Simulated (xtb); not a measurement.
C₅H₆N, SMILES c1cc[nH+]cc1, charge +1. All values are semi-empirical tight-binding results from xtb (GFN2-xTB unless named), good for trends rather than for accurate numbers. The structure is a stationary point at GFN2-xTB. The isomer is the one that the SMILES or the coordinates give; other isomers of the formula were not compared.

```
Property                                         Value
--------------------------------------  --------------
point group as xtb finds it                        C2v
orbital gap                                    4.19 eV
zero-point energy                        61.5 kcal/mol
G − E(el) at 298.15 K (modified RRHO)    44.5 kcal/mol
static polarisability (D4 model)            61.1 bohr³
solvation energy, GFN2-xTB/ALPB(water)  -56.5 kcal/mol
solvation energy, GFN2-xTB/ALPB(chcl3)  -50.2 kcal/mol
```

Question: Give the IR lines (harmonic; lines under 4 % of the strongest left out, lines within 3 cm⁻¹ merged). (The exact figures need the calculation; the answer reports its results.)

Answer: ν (cm⁻¹): 655 (m), 715 (vs), 841 (w), 1067 (w), 1079 (w), 1335 (w), 1448 (m), 1571 (m), 3094 (m), 3102 (w), 3116 (m), 3319 (vs) (against the strongest line: vs over 80 %, s over 45 %, m over 15 %, w over 4 %, vw less)
